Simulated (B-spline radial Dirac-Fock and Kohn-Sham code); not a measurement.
# Core and valence levels of Pu⁹⁺

System: plutonium as Pu⁹⁺, configuration [Xe] 4f14 5d10 5f3 6s2 6p2; nuclear rms radius 5.8948 fm (A = 244).

Calculated with a radial B-spline solver, using relaxed Dirac-Fock hole states (ΔSCF) with Breit and QED corrections and a finite nucleus. No correlation. Energies are counted from the vacuum level.

All terms are in eV, carry their sign (relaxation lowers the binding energy) and add up to the binding energy; ⟨r⟩ is the mean radius of the orbital in the initial state.

| subshell | −ε (Koopmans) | relaxation | Breit | QED | binding energy | ⟨r⟩ (bohr) |
| --- | --- | --- | --- | --- | --- | --- |
| K | 122819.0 | -102.64 | -517.34 | -276.68 | 121922.4 | 0.013 |
| L1 | 23425.3 | -59.95 | -64.89 | -46.40 | 23254.1 | 0.055 |
| L2 | 22584.7 | -65.94 | -107.44 | -4.09 | 22407.2 | 0.044 |
| L3 | 18318.8 | -59.43 | -56.41 | -6.15 | 18196.8 | 0.055 |
| M1 | 6137.9 | -32.45 | -12.94 | -10.90 | 6081.6 | 0.142 |
| M2 | 5755.6 | -34.11 | -21.83 | -1.28 | 5698.3 | 0.134 |
| M3 | 4757.2 | -30.54 | -10.67 | -1.66 | 4714.4 | 0.152 |
| M4 | 4157.7 | -34.32 | -9.50 | 0.76 | 4114.7 | 0.131 |
| M5 | 3959.1 | -33.16 | -6.27 | 0.27 | 3920.0 | 0.137 |
| N1 | 1725.6 | -13.44 | -3.00 | -2.91 | 1706.3 | 0.309 |
| N2 | 1550.8 | -13.64 | -5.18 | -0.27 | 1531.7 | 0.307 |
| N3 | 1284.3 | -11.81 | -2.16 | -0.38 | 1270.0 | 0.343 |
| N4 | 1006.1 | -12.12 | -1.61 | 0.23 | 992.6 | 0.339 |
| N5 | 957.1 | -11.59 | -0.83 | 0.11 | 944.8 | 0.349 |
| N6 | 590.0 | -12.49 | -0.04 | 0.21 | 577.7 | 0.337 |
| N7 | 577.2 | -12.21 | 0.30 | 0.17 | 565.4 | 0.342 |
| O1 | 499.4 | -3.97 | -0.69 | -0.72 | 494.0 | 0.642 |
| O2 | 427.5 | -3.80 | -1.15 | -0.04 | 422.6 | 0.667 |
| O3 | 362.6 | -3.05 | -0.41 | -0.07 | 359.1 | 0.740 |
| O4 | 253.4 | -2.56 | -0.22 | 0.07 | 250.7 | 0.813 |
| O5 | 243.4 | -2.36 | -0.06 | 0.04 | 241.0 | 0.839 |
| O6,7 | 129.1 | -1.21 | 0.10 | 0.04 | 128.1 | 1.092 |
| P1 | 170.7 | -0.58 | -0.17 | -0.18 | 169.8 | 1.316 |
| P2,3 | 138.3 | -0.37 | -0.15 | -0.01 | 137.8 | 1.550 |

For the deepest level, K (1s), the Breit terms make up -0.424 % of the binding energy, QED -0.227 % and orbital relaxation -0.084 %.

Spin-orbit splittings: 2p 4210.4 eV, 3p 984.0 eV, 3d 194.7 eV, 4p 261.8 eV, 4d 47.82 eV, 4f 12.25 eV, 5p 63.47 eV, 5d 9.69 eV.

Going to the tabulated ground configuration of the next ion removes an electron from O6,7 (5f), computed at 128.1 eV. NIST lists 139 ± 7 eV as the ionisation energy of this species (theoretical), +10.94 eV from the computed value. Where a p, d or f shell is open in either ion the computed value averages over both j values and all terms, while the table refers to the lowest levels; that difference holds spin-orbit splitting (largest in heavy or highly charged ions), term energies where several electrons share open shells, and correlation, and it can reach 10 % or more.
